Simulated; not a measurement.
Pb2+, 80 electrons, occupied as [Hg].

Calculated with a radial shooting solver on a logarithmic mesh with Libxc functionals: Dirac Kohn-Sham, PBE, spin-unpolarised, spherical densities, point nucleus.

Energy parts (eV):
part                       energy
total                  -569474.94
kinetic                 663158.36
electron-nucleus      -1440351.78
Hartree                 218325.41
exchange-correlation    -10606.93

Orbitals (lengths in bohr, moments of r in powers of bohr; r(max) is where P^2 peaks; r(90%) holds 90 % of the orbital's charge):
| orbital | occ. | eigenvalue (eV) | <r^4> | r(max) | r(90%) |
|---|---|---|---|---|---|
| 1s1/2 | 2 | -87998.45 | 3.532e-07 | 0.009835 | 0.0294 |
| 2s1/2 | 2 | -15739.13 | 0.00005064 | 0.05736 | 0.105 |
| 2p1/2 | 2 | -15113.15 | 0.00002987 | 0.04198 | 0.0918 |
| 2p3/2 | 4 | -12923.19 | 0.00004820 | 0.04970 | 0.104 |
| 3s1/2 | 2 | -3790.447 | 0.001829 | 0.1614 | 0.256 |
| 3p1/2 | 2 | -3508.466 | 0.001585 | 0.1504 | 0.248 |
| 3p3/2 | 4 | -3019.833 | 0.002253 | 0.1660 | 0.270 |
| 3d3/2 | 4 | -2557.347 | 0.001477 | 0.1289 | 0.244 |
| 3d5/2 | 6 | -2453.395 | 0.001640 | 0.1331 | 0.251 |
| 4s1/2 | 2 | -871.1329 | 0.04006 | 0.3627 | 0.551 |
| 4p1/2 | 2 | -749.1602 | 0.04228 | 0.3603 | 0.559 |
| 4p3/2 | 4 | -629.5547 | 0.05919 | 0.3919 | 0.608 |
| 4d3/2 | 4 | -431.1695 | 0.06835 | 0.3832 | 0.633 |
| 4d5/2 | 6 | -408.8526 | 0.07553 | 0.3928 | 0.648 |
| 4f5/2 | 6 | -152.0766 | 0.1160 | 0.3477 | 0.716 |
| 4f7/2 | 8 | -147.0456 | 0.1227 | 0.3522 | 0.726 |
| 5s1/2 | 2 | -160.5296 | 0.9633 | 0.7899 | 1.22 |
| 5p1/2 | 2 | -118.9620 | 1.309 | 0.8284 | 1.32 |
| 5p3/2 | 4 | -96.6243 | 1.935 | 0.9055 | 1.45 |
| 5d3/2 | 4 | -39.4041 | 5.851 | 1.054 | 1.91 |
| 5d5/2 | 6 | -36.7912 | 6.791 | 1.086 | 1.99 |
| 6s1/2 | 2 | -27.4324 | 42.13 | 1.919 | 3.15 |

The highest occupied level is 6s1/2 at -27.432 eV. The density falls to 0.001 e/bohr^3 at r = 3.68 bohr.

The run behind this took 0.25 s of wall time on one thread (processor not recorded).
